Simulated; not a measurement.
The protactinium ion Pa32+, 59 electrons, occupied as [Kr] 4d10 4f13 (the NIST ground configuration). Calculated with a radial shooting solver on a logarithmic mesh with Libxc functionals: scalar-relativistic Kohn-Sham, PBEsol, spin-polarised, spherical densities, finite nucleus; open shells are filled with parallel spins first (spin-orbit coupling, left out, can overturn this in heavy ions); Fermi nuclear charge, rms radius 5.6995 fm.

X-ray form factor f0, the Fourier transform of the density (f0(0) = 59):

sin(theta)/lambda (1/angstrom)  f0 (electrons)
0.05                                    58.914
0.1                                     58.656
0.15                                    58.229
0.2                                     57.640
0.25                                    56.895
0.3                                     56.004
0.4                                     53.828
0.5                                     51.214
0.6                                     48.278
0.8                                     41.909
1                                       35.589
1.25                                    28.689
1.5                                     23.392
2                                       17.147

Run time: the run behind this took 0.19 s on one thread (processor not recorded).
